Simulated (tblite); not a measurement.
Species: CH9NOSi2.
Numbering: `[CH3:1][N:2]([SiH3:3])[SiH2:4][OH:5]` (hydrogens: H6, H7, H8 on C1; H9, H10, H11 on Si3; H12, H13 on Si4; H14 on O5)

Structure used (GFN2-xTB), in Å, numbered top down from 1:
```xyz
14
CH9NOSi2 angstrom
C     -1.0513   -1.3186    0.2407
N     -0.1844   -0.1679    0.3959
Si    -0.9864    1.3468    0.6609
Si     1.4508   -0.3763   -0.1565
O      2.3721    0.8973    0.2313
H     -1.4638   -1.3782   -0.7709
H     -1.8830   -1.2637    0.9430
H     -0.4952   -2.2357    0.4303
H     -1.7523    1.7800   -0.5157
H     -1.9024    1.1255    1.7866
H      0.0337    2.3327    1.0057
H      1.5887   -0.4013   -1.6088
H      1.9237   -1.5984    0.5018
H      2.3492    1.2573    1.1135
```

Computed with GFN2-xTB (tblite): harmonic, unscaled wavenumbers at the GFN2-xTB geometry, gas phase. This tight-binding method is rough: wavenumbers can miss measured ones by several per cent, in bad cases by 10 to 20. Modes of hydrogen on silicon can be 10 to 20 % off. One conformer, not necessarily the lowest.

Harmonic wavenumbers (cm⁻¹): 50.9, 83.8, 134.5, 165.1, 213.1, 240.8, 305.8, 317.7, 543.2, 558.0, 574.6, 606.7, 610.6, 758.5, 763.4, 790.4, 792.6, 805.7, 836.3, 916.5, 954.9, 1102.5, 1157.5, 1184.0, 1431.7, 1498.7, 1510.7, 2191.9, 2212.7, 2217.4, 2278.0, 2289.7, 2920.3, 2985.5, 2998.3, 3674.7.

A = 4248, B = 2301, C = 1580 MHz; mass 107.022 u (most abundant isotopes); point group C1, symmetry number 1.

**Question.** What is the zero-point energy?

**Answer.** Half the sum of the wavenumbers: 21338 cm⁻¹ = 61.01 kcal/mol.

**Question.** Give the ideal-gas entropy at 273.15 K and 1 bar in the rigid-rotor, harmonic-oscillator model (classical rotation).

**Answer.** Translation 39.51, rotation 27.17, vibration 22.47: S = 89.2 cal/(mol K).

**Question.** And Cp and H(273.15 K) − H(0)?

**Answer.** Cp = 31.92 cal/(mol K), of which vibrations give 23.97 (their classical limit is 36 R = 71.5); H(273.15 K) − H(0) = 5.48 kcal/mol without the zero-point energy, 3.31 from vibrations.

**Question.** How do the functions run with temperature in this model?

**Answer.** 
```
 T (K)  S (cal/(mol K))  Cp (cal/(mol K))  H − H(0) (kcal/mol)  G − H(0) (kcal/mol)  ln q(vib)
    50             55.6              12.2                 0.48                -2.30       0.39
   100             65.7              17.2                 1.22                -5.35       1.37
298.15             92.0              33.9                 6.30               -21.14       5.77
373.15            100.2              39.2                 9.05               -28.35       7.43
   500            112.7              46.3                14.49               -41.88      10.17
   750            133.5              56.1                27.38               -72.75      15.22
  1000            150.6              62.5                42.25              -108.33      19.77
```

q(vib) and H(0) count from the zero-point level.

**Question.** What must be added to the electronic energy to get the Gibbs energy at 273.15 K and 1 bar?

**Answer.** ZPE + [H(273.15 K) − H(0)] − T·S = 61.01 + 5.48 − 24.35 = 42.14 kcal/mol.

**Question.** Which modes carry the vibrational entropy at 273.15 K?

**Answer.** 50.9 cm⁻¹: 4.61; 83.8 cm⁻¹: 3.63; 134.5 cm⁻¹: 2.71; 165.1 cm⁻¹: 2.33; 213.1 cm⁻¹: 1.86; 240.8 cm⁻¹: 1.64 cal/(mol K); the other 30 give 5.70 together.

**Question.** Blend soft modes into free rotors: weight 1/[1 + (100 cm⁻¹/ν̃)⁴] for the oscillator and the rest for a rotor with moment μB/(μ + B), μ = h/(8π²ν), B = 10⁻⁴⁴ kg m². What vibrational entropy results?

**Answer.** 20.88 cal/(mol K) in place of 22.47, which changes −T·S at 273.15 K by +0.43 kcal/mol.

Hindered rotation and anharmonicity are outside this model. Other conformers, if any are populated, would add a mixing term that is left out. The structure is chiral; the term R ln 2 for an equal mix with its mirror image is left out.

Cost: the GFN2-xTB harmonic vibrations run behind this (14 atoms in its input) took 0.29 s (wall time) on one thread of Arm Neoverse V2. The host was shared with other jobs.
